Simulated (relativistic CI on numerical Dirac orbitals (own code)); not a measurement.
**Calculated levels, Cf43+**

Calculated at this level of theory: Dirac-Coulomb-Breit CI, orbitals from a KLI potential per configuration, a model potential for QED, unscaled Slater integrals (own radial code, finite nucleus).

Configuration list (outside the closed core [Ar] 3d10): 4s2 4p6 4d10 4f9, 4s2 4p6 4d9 4f10, 4s2 4p5 4d10 4f10, 4s2 4p6 4d10 4f7 5s2, 4s 4p6 4d10 4f10, 4p6 4d10 4f11, 4p6 4d10 4f10 5s, 4p6 4d10 4f9 5s2. Levels of other configurations are missing.

```
No.     Configuration  Term     J  E (cm⁻¹)   %  Next component (%)  Lifetime (s)
 41  4s2 4p6 4d10 4f9   2K°  15/2    302156  33              29 4K°      2.10e-05
 42  4s2 4p6 4d10 4f9   6F°   3/2    303258  51              19 2D°      9.18e-06
 43  4s2 4p6 4d10 4f9   6H°  13/2    304978  24              24 2I°      9.20e-06
 44  4s2 4p6 4d10 4f9   4F°   7/2    305707  27              26 4D°      6.38e-05
 45  4s2 4p6 4d10 4f9   4K°  17/2    310545  42              40 4M°      1.37e-05
 46  4s2 4p6 4d10 4f9   2F°   5/2    312025  32              14 4G°      1.68e-05
 47  4s2 4p6 4d10 4f9   4M°  19/2    312598  70              13 2M°      1.62e-05
 48  4s2 4p6 4d10 4f9   4P°   3/2    316625  37              18 4D°      1.72e-05
 49  4s2 4p6 4d10 4f9   4P°   5/2    320034  20              20 2D°      1.39e-05
 50  4s2 4p6 4d10 4f9   4P°   1/2    326057  68              25 6F°      1.03e-05
 51  4s2 4p6 4d10 4f9   2I°  11/2    326083  34              20 4H°      4.48e-05
 52  4s2 4p6 4d10 4f9   6P°   7/2    332737  35              22 4F°      1.48e-05
 53  4s2 4p6 4d10 4f9   2O°  21/2    334510  41              35 4M°      2.01e-05
 54  4s2 4p6 4d10 4f9   4I°  13/2    337507  29              19 4L°      1.60e-05
 55  4s2 4p6 4d10 4f9   4K°  15/2    337560  32              27 4I°      1.40e-05
 56  4s2 4p6 4d10 4f9   2M°  19/2    337909  37              31 4L°      1.85e-05
 57  4s2 4p6 4d10 4f9   4G°  11/2    338245  26              23 2H°      1.18e-05
 58  4s2 4p6 4d10 4f9   4F°   5/2    340992  27              23 4D°      1.05e-05
 59  4s2 4p6 4d10 4f9   2D°   3/2    344540  30              22 4D°      2.65e-05
 60  4s2 4p6 4d10 4f9   4I°   9/2    344605  27              23 2G°      1.26e-05
 61  4s2 4p6 4d10 4f9   4I°  13/2    345579  32              29 2I°      4.12e-05
 62  4s2 4p6 4d10 4f9   4F°   7/2    349811  40              20 4H°      1.61e-05
 63  4s2 4p6 4d10 4f9   6P°   3/2    353428  37              22 2D°      1.18e-05
 64  4s2 4p6 4d10 4f9   4G°   5/2    357030  44              29 4F°      1.46e-05
 65  4s2 4p6 4d10 4f9   4K°  11/2    357067  29              24 2H°      1.26e-05
 66  4s2 4p6 4d10 4f9   4F°   9/2    357615  27              27 4G°      1.54e-05
 67  4s2 4p6 4d10 4f9   2L°  17/2    357840  49              33 2M°      3.11e-05
 68  4s2 4p6 4d10 4f9   2P°   1/2    358676  54              41 4D°      1.78e-04
 69  4s2 4p6 4d10 4f9   2H°  11/2    363138  23              22 4I°      1.45e-05
 70  4s2 4p6 4d10 4f9   4K°  15/2    363158  25              24 2L°      1.93e-05
```

Energies count from the lowest computed level; ° marks odd parity; lifetimes are radiative, by E1, M1, E2, M2 decay to levels of this space only.

The mean weight of the leading LS term, summed over parents, in these 30 levels is 36 %, and that of the leading jj configuration (from the same eigenvectors) 81 %, so jj coupling describes them better and the LS labels are nominal.

At this charge energies of transitions that change n are usually good to better than 1 %, and those within a shell (Δn = 0) to a few per cent.

LS names give the leading component of a level, which can be under half, so a name can repeat, a term be missing and a line seem to break the LS rules.

Time and hardware: the run behind this took 2.4 s on one thread (processor not recorded).
